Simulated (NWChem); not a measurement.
Molecule: CH4GeN2O; SMILES C1[O][Ge@H]([NH2])[N]=1

```xyz
9

N     -0.1938     1.7684    -0.8067
Ge     0.1432     0.3646     0.2435
N      0.9826    -1.1247    -0.5147
C     -0.1222    -1.7495    -0.2870
O     -1.1361    -1.0723     0.2556
H     -0.5944     2.6186    -0.4289
H     -0.4178     1.6279    -1.7850
H      0.4180     0.8476     1.6692
H     -0.2966    -2.8160    -0.5075
```
Atoms are numbered in this order, from 1.

Level: PBE0/def2-SVP (NWChem), optimised geometry, unscaled harmonic frequencies. 

```
frequency (cm⁻¹)  IR intensity (km/mol)
----------------  ---------------------
155                                 1.6
178                                 1.0
290                               107.6
349                               134.7
421                                18.2
443                                44.3
552                                18.2
618                                11.6
716                                65.4
772                                64.2
870                                86.2
931                                22.5
1020                                6.4
1205                              138.1
1305                               19.5
1527                               35.7
1624                              175.8
2205                              100.2
3140                               33.3
3617                               52.3
3732                               58.5
```

The zero-point energy is 36.7 kcal/mol and the thermal correction to the enthalpy at 298.15 K (with zero-point energy) is 41.1 kcal/mol. The heat capacity Cv is 21.2 cal/(mol K), the entropy at 298.15 K and 1 atm (symmetry number 1) is 77.8 cal/(mol K) and the dipole moment is 3.01 D.

Rigid rotor and harmonic oscillator.
